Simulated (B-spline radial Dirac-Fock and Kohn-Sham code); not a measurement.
X-ray scattering factor of Pa

System: the free protactinium atom, [Rn] 6d3 7s2 (not the ground configuration).

Input file task.json (cfg lists n, l and occupation; rrms is the nuclear radius in fm):

```json
{"items": [{
  "Z": 91,
  "q": 0,
  "cfg": [[1, 0, 2], [2, 0, 2], [2, 1, 6], [3, 0, 2], [3, 1, 6], [3, 2, 10], [4, 0, 2], [4, 1, 6], [4, 2, 10], [4, 3, 14], [5, 0, 2], [5, 1, 6], [5, 2, 10], [6, 0, 2], [6, 1, 6], [6, 2, 3], [7, 0, 2]],
  "A": 231,
  "rrms": 5.6995,
  "do": ["scatter"],
  "s": [0.0, 0.05, 0.1, 0.15, 0.2, 0.25, 0.3, 0.35, 0.4, 0.45, 0.5, 0.6, 0.7, 0.8, 0.9, 1.0, 1.1, 1.2, 1.4, 1.6, 1.8, 2.0, 2.5, 3.0, 3.5, 4.0, 5.0, 6.0],
  "pz": [0, 0.1, 0.15, 0.21, 0.31, 0.46, 0.67, 0.99, 1.4, 2.1, 3.1, 4.6, 6.7, 9.8, 14.0, 21.0, 31.0, 45.0, 66.0, 97.0, 140.0],
  "hv_scatter": [1000, 2000, 5000, 8047.8, 10000, 17479.3, 200000, 1000000]
}]}
```

Command: `python xray_run.py task.json out`

These are calculated numbers from a B-spline atomic structure program; the model is relativistic Hartree-Fock (Dirac-Fock) wave functions, averaged over the configuration. f₀ is the Fourier transform of the spherical electron density, S the Waller-Hartree incoherent function, and s = sin θ/λ. The electron scattering factor follows from the Mott-Bethe formula f_e = 0.023934 Å⁻¹·(Z − f₀)/s².

```
s (Å⁻¹)      f₀       S  f_e (Å)
      0  91.000   0.000        –
   0.05  89.094   2.375   18.243
    0.1  84.773   6.139   14.904
   0.15  80.010   9.429   11.690
    0.2  75.521  12.562    9.262
   0.25  71.370  15.508    7.517
    0.3  67.537  18.294    6.240
   0.35  64.008  20.905    5.274
    0.4  60.757  23.279    4.524
   0.45  57.748  25.412    3.930
    0.5  54.941  27.369    3.452
    0.6  49.833  31.021    2.737
    0.7  45.318  34.477    2.231
    0.8  41.362  37.714    1.856
    0.9  37.919  40.699    1.568
      1  34.912  43.411    1.342
    1.1  32.251  45.837    1.162
    1.2  29.861  47.995    1.016
    1.4  25.704  51.697    0.797
    1.6  22.268  54.902    0.643
    1.8  19.526  57.815    0.528
      2  17.428  60.507    0.440
    2.5  14.178  66.368    0.294
      3  12.143  70.906    0.210
    3.5  10.317  74.228    0.158
      4   8.637  76.706    0.123
      5   6.243  80.255    0.081
      6   5.055  82.724    0.057
```

f₀ starts at the number of electrons, 91, and has fallen to half at s ≈ 0.70 Å⁻¹. The sum of ⟨r²⟩ over the electrons is 112.2 bohr². It fixes the forward electron scattering factor, f_e(0) = (a₀/3)Σ⟨r²⟩ = 19.795 Å.
